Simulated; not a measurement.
Reactions of FH$_{2}$In (`[F][InH2]`).

Program: an electronic-structure code. Geometries: PBE0-D4/def2-TZVP. ΔE: electronic, gas phase. CCSD(T)/CBS is the MP2 limit (def2-TZVPP, def2-QZVPP) plus CCSD(T) − MP2 in def2-TZVPP, frozen cores. This one scheme is used for every species. Functionals use def2-TZVPP. def2 core potentials past Kr. For Ga, Ge, In, Se, Te outer-core shells are correlated without core-valence functions, which leaves a few kJ/mol of doubt a bond. Scalar relativity is left out up to krypton. One conformer a species, not always the lowest. Close contacts that the SMILES don't draw, and that count in the energies: In···N 2.39 Å in `N[SiH2][NH][InH2]`.

| reaction | PBE-D4 (kJ/mol) | MP2/CBS(def2) (kJ/mol) | PBE0-D4 (kJ/mol) | B2PLYP (kJ/mol) | CCSD(T)/CBS(def2) (kJ/mol) |
| --- | --- | --- | --- | --- | --- |
| `[F][InH2]` + `OC(=S)[TeH]` → `O[C](=S)[InH][F]` + H₂Te | -39 | -32 | -38 | -39 | -38 |
| `[F][InH2]` + `CB(O)C=[Se]` → `[OH][InH][F]` + `CBC=[Se]` | 114 | 110 | 124 | 119 | 115 |
| `[F][InH2]` + `[SiH3][SiH2][SiH]1[CH2][AlH]1` → `[SiH3][SiH2][InH2]` + `F[SiH]1[CH2][AlH]1` | -53 | -67 | -60 | -67 | -64 |
| `[F][InH2]` + `C[NH][GeH3]` → `C[N]([GeH3])[InH2]` + H–F | 50 | 28 | 49 | 53 | 36 |
| `[F][InH2]` + `C[CH2][GeH3]` → `[F][InH][GeH3]` + `CC` | -82 | -78 | -80 | -80 | -77 |
| `[F][InH2]` + `FC=[Se]` → `F[C](=[Se])[InH2]` + H–F | 68 | 61 | 66 | 78 | 63 |
| `[F][InH2]` + `C=CB(C)Cl` → `C=[CH][InH][F]` + `CBCl` | 37 | 27 | 39 | 31 | 29 |
| `[F][InH2]` + `C[CH2][Ga]1[O][SiH2]1` → `C[CH2][InH][F]` + `[O]1[SiH2][GaH]1` | 15 | 13 | 16 | 13 | 14 |
| `[F][InH2]` + `N[SiH2]N[CH2][AlH2]` → `N[SiH2][NH][InH2]` + `F[CH2][AlH2]` | 48 | 37 | 44 | 46 | 34 |
| `[F][InH2]` + `N#COBO` → `N#C[O][InH][F]` + `BO` | 65 | 56 | 70 | 63 | 60 |

Largest T1 diagnostic: 0.019, for `O[C](=S)[InH][F]`.

Wall times of runs on species here (2 to 14 atoms): PBE-D4/def2-TZVPP single point (30 runs), 0.2 to 4.8 s each on 2 to 4 threads, plus one NVIDIA H100 GPU for one of the runs; PBE0-D4/def2-TZVP vibrational analysis (25 runs), 1.2 s to 4.8 min each on 2 to 4 threads, plus one NVIDIA H100 GPU for one of the runs. They ran on various AMD EPYC, Arm Neoverse and Intel Xeon processors (where recorded). Some hosts and some GPUs were shared with other jobs. The program was a development build.
